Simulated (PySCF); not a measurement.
Structure from NMR data

The spectra below were simulated for a compound C6H13PSi.

1H NMR (500 MHz, computed): δ 6.14 (m, 1H), 5.68 (m, 1H), 3.73 (d, 3H), 3.40 (m, 1H), 2.18 (m, 3H), 2.16 (m, 2H), 1.74 (m, 2H).

13C{1H} NMR (computed): δ 159.1, 125.5, 29.3 (2C), 25.4, 24.2.

PySCF calculation with structure optimised with GFN2-xTB and shieldings: GIAO PBE0/pcSseg-1; equivalent nuclei averaged, one computed conformer, no solvent, non-relativistic Hamiltonian.

δ = σ(ref) − σ, references computed at the same level: 1H (31.72 ppm) and 13C (186.93 ppm) vs TMS.

Q: Choose the structure that fits.
A. CC(C)C#C[Si@H](C)P
B. C=CP1CC[SiH2]CC1
C. C/C([SiH3])=P/C1CCC1
D. CC1=C(C)CP([SiH3])C1
E. C=C(C)P1CC([SiH3])C1

A: E. 

- 5 carbon signals for 6 carbons: some carbons are equivalent by symmetry or fast rotation.
- Carbon types of the structure: 1 × C, 1 × CH, 3 × CH2, 1 × CH3, leaving 3 H on heteroatoms.
- δC 159.1: fully substituted alkene carbon; the olefinic region.
- δC 125.5: terminal =CH2 carbon; an sp2 carbon of a C=C bond.
- δC 24.2: allylic methyl carbon; a saturated carbon with 1 carbon neighbour and no heteroatom attached.
- δH 6.14, 5.68: hydrogen on a terminal =CH2 carbon; a vinylic proton, deshielded by the sp2 carbon and the C=C anisotropy.
- δH 2.18: hydrogen on an allylic methyl carbon; allylic position.

The others: CC1=C(C)CP([SiH3])C1 would give 3 carbon signals, not 5; C=CP1CC[SiH2]CC1 would give 4 carbon signals, not 5; CC(C)C#C[Si@H](C)P would give 6 carbon signals, not 5; C/C([SiH3])=P/C1CCC1 has carbons computed at 212.2, 38.9, 33.9, 27.9, 19.5.

Splittings by 31P in the carbon and heteronuclear signals aren't shown, as no couplings were computed. Shifts are as computed. Against solution values, carbons near 30 ppm lie about +3 ppm off and those near 130 ppm about +5 ppm. Of 1211 compounds with measured shifts, 218 miss one by over three times the rms of a fit or turn the order of signals round; such compounds aren't used in these exercises. Multiplicities follow the n + 1 count of equivalent neighbours, as no J values were calculated; m marks all less simple cases, F and P coupling included.

Timing: 5 timed runs behind this (PBE0/pcSseg-1 NMR shielding; inputs of 21 atoms) took 23 s to 2.9 min of wall time each (median 39 s), on one thread of Arm Neoverse V1 or Intel Xeon at 2.5 GHz (where recorded). Some hosts were shared with other jobs.
